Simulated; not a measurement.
Results of a calculation; reference values are marked as such.
Md IV, configuration [Rn] 5f11.5 6d0.5 (fractional occupations, a model configuration). Code: a radial shooting solver on a logarithmic mesh with Libxc functionals. Model: Dirac Kohn-Sham, PBE, spin-unpolarised, spherical densities, point nucleus; open shells fill j = l - 1/2 first.

Radial electron density D(r) = 4 pi r^2 rho(r):

```
   r/bohr * D(r) (the largest magnitude, 199, reaches the edge; | marks zero)
0.0005782 |     *
0.0007837 |       *
 0.001071 |           *
 0.001451 |                *
 0.001966 |                      *
 0.002665 |                             *
 0.003612 |                                    *
 0.004934 |                                          *
 0.006688 |                                             *
 0.009063 |                                            *
  0.01228 |                                        *
  0.01678 |                                       *
  0.02274 |                                            *
  0.03082 |                                                     *
  0.04177 |                                                     *
  0.05661 |                                              *
  0.07734 |                                               *
   0.1048 |                                                      *
   0.1421 |                                          *
   0.1925 |                                   *
    0.263 |                                        *
   0.3565 |                         *
   0.4831 |              *
   0.6547 |             *
   0.8874 |        *
    1.212 |    *
    1.643 | *
    2.227 |*
    3.018 *
    4.123 *
    5.587 *
```

D(r) has 4 maxima, at r = 0.00724, 0.0365, 0.103, 0.251 bohr, and minima at 0.0157, 0.0643, 0.181 bohr, inside which lie 2.13, 10.77, 30.27 electrons.

Cost: the run behind this needed 0.27 s (wall time) on one thread (processor not recorded).
